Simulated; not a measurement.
Geometry optimisation, DFT PBE, scalar-relativistic, plane waves, PAW.

Input:

```yaml
accuracy: low
crystal:
  lattice:
    - [6.7, 0.0, 0.0]
    - [-3.35, 5.80237, 0.0]
    - [0.0, 0.0, 14.15]
  atoms:
    - { symbol: Nb, position: [0.0, 0.0, 0.1819788] }
    - { symbol: S, position: [0.3333333, 0.1666667, 0.2932862] }
    - { symbol: S, position: [0.3333333, 0.1666667, 0.0706714] }
    - { symbol: Nb, position: [0.0, 0.5, 0.1819788] }
    - { symbol: S, position: [0.3333333, 0.6666667, 0.2932862] }
    - { symbol: S, position: [0.3333333, 0.6666667, 0.0706714] }
    - { symbol: Nb, position: [0.5, 0.0, 0.1819788] }
    - { symbol: S, position: [0.8333333, 0.1666667, 0.2932862] }
    - { symbol: S, position: [0.8333333, 0.1666667, 0.0706714] }
    - { symbol: Nb, position: [0.5, 0.5, 0.1819788] }
    - { symbol: S, position: [0.8333333, 0.6666667, 0.2932862] }
    - { symbol: S, position: [0.8333333, 0.6666667, 0.0706714] }
    - { symbol: "N", position: [0.0926429, 0.4175405, 0.345583] }
    - { symbol: H, position: [0.2012653, 0.5453905, 0.3879859] }
    - { symbol: H, position: [-0.0159795, 0.2896905, 0.3879859] }
basis:
  ecutwfc: 420.0
kpoints:
  mp_grid: { grid: [2, 2, 1] }
hamiltonian:
  xc: pbe
scf:
  occupations: { method: fermi_dirac, width: 0.15 }
  lower_state_search: "off"
relax:
  f_tol: 0.08
  max_steps: 25
  adjacent_minimum: "off"
output:
  write_density: true
  write_potential: true
  elf: true
  volumetric_format: npy
```

Command:

```bash
$ dft run input.yaml --threads 1 --pin off --max-ram 3072MiB --backend cpu --events-out ev --progress --plain --runs-dir out
```

Question: Where does it end, and by what steps?

Answer: The forces met the threshold. The threshold is loose, so the end isn't yet a minimum. Limits of this set-up: coarse k mesh, slab without dipole correction, odd electron count without spin, low accuracy level. After 10 steps the energy has fallen by 5.715 eV; H14 moved furthest, 1.21 Å. Parted: S8–N13.

| step | energy less start (eV) | largest force component (eV/Å) | accepted |
| --- | --- | --- | --- |
| 0 | 0.0000 | 4.859 | yes |
| 1 | -2.0602 | 3.181 | yes |
| 2 | -3.4654 | 2.479 | yes |
| 3 | -4.3332 | 2.125 | yes |
| 4 | -4.8217 | 2.168 | yes |
| 5 | -5.2390 | 1.818 | yes |
| 6 | -5.5705 | 1.080 | yes |
| 7 | -5.6910 | 0.302 | yes |
| 8 | -5.6937 | 0.301 | yes |
| 9 | -5.7117 | 0.101 | yes |
| 10 | -5.7149 | 0.049 | yes |

```xyz
15
Lattice="6.7000 0.0000 0.0000 -3.3500 5.8024 0.0000 0.0000 0.0000 14.1500" Properties=species:S:1:pos:R:3
Nb 0.049 -0.174 2.518
S 1.691 0.771 4.123
S 1.710 0.782 0.922
Nb -1.545 2.777 2.730
S 0.411 3.904 4.186
S 0.015 3.675 1.033
Nb 3.352 -0.153 2.518
S 5.051 0.682 4.081
S 5.064 0.865 1.053
Nb 1.715 2.672 2.517
S 3.280 3.728 4.078
S 3.455 3.647 1.053
N -0.955 3.126 4.950
H -1.508 3.795 5.498
H -0.669 2.315 5.510
```

Whether the end is a true minimum wasn't checked by a vibrational analysis.

The run took 79 s on 1 thread of Arm Neoverse V2, on a shared host, peak memory 0.7 GiB.
